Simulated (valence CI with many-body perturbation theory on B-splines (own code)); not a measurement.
**Db XCII in brief**

Computed by configuration interaction combined with many-body perturbation theory (CI+MBPT): four valence electrons over a frozen Dirac-Fock core [Ne], radial functions for each j: 11 s, 11 p, 10 d, 8 f, 5 g, 2 h, with the one-electron correlation potential Σ1, the two-electron term Σ2, the three-electron term Σ3, Breit, model QED; selected CI, second order for the rest, scaled by the run's own slope (own B-spline code, finite nucleus).

The last digits are not significant, and no measured levels were compared; by estimate large intervals hold to a few tenths of a per cent, small ones and those within an open d or f shell to about a per cent. Among the levels kept, up to 690 cm⁻¹ of a level comes from second order outside the variational space, and about a tenth of that is noise between levels of different J, which matters for small intervals.

Levels are named by their leading jj configuration (3d3/2^4 stands for four electrons in 3d with j = 3/2), which in mixed levels can hold well under half, so a name can repeat and another be missing.

Rates and lifetimes use the calculated energies. Strong lines usually hold to 10 to 20 %, long lifetimes can be off by a factor of two.

(1) What is the ground level?

(2) How well does LS coupling describe the low levels?

(3) Where does the other parity begin?

(4) Among levels below 7613.3 eV, which E1 lines absorb most strongly from the ground level?

(5) What is the ionisation energy?

(6) Name the longest-lived excited levels whose lifetime is computed, and their main decay.

Answers

(1) (3s^2 3p1/2^2) J=0, composition 67 % 3s2.3p2 3P + 33 % 3s2.3p2 1S.

(2) Among the lowest 20 levels the leading LS term, summed over configurations, holds 58 % on average. For single configurations the figures are 53 % in LS and 91 % in jj coupling. Terms mix most in the J = 2 level at 3185.9 eV, where the leading one holds 26 %.

(3) At (3s 3p1/2^2 3p3/2) J=2, 2379.3 eV.

(4) to (3s^2 3p1/2 3d3/2) J=1 at 0.4955 nm, f = 1.70; to (3s 3p1/2^2 3p3/2) J=1 at 0.5141 nm, f = 0.118; to (3s^2 3p1/2 4s) J=1 at 0.1669 nm, f = 0.0650.

(5) 16167 eV; NIST lists 16200 ± 300 eV (theoretical).

(6) (3s^2 3p1/2 3p3/2) J=2 at 2085.0 eV lives 208 ps, mostly by E2 to (3s^2 3p1/2^2) J=0; (3s^2 3p1/2 3d3/2) J=2 at 2416.0 eV lives 33.1 ps, mostly by E1 to (3s^2 3p1/2 3p3/2) J=2.

Timing: the calculation behind this took 2.1 min of wall time on one thread of Arm Neoverse V1. The host was shared with other jobs, which can slow a run.
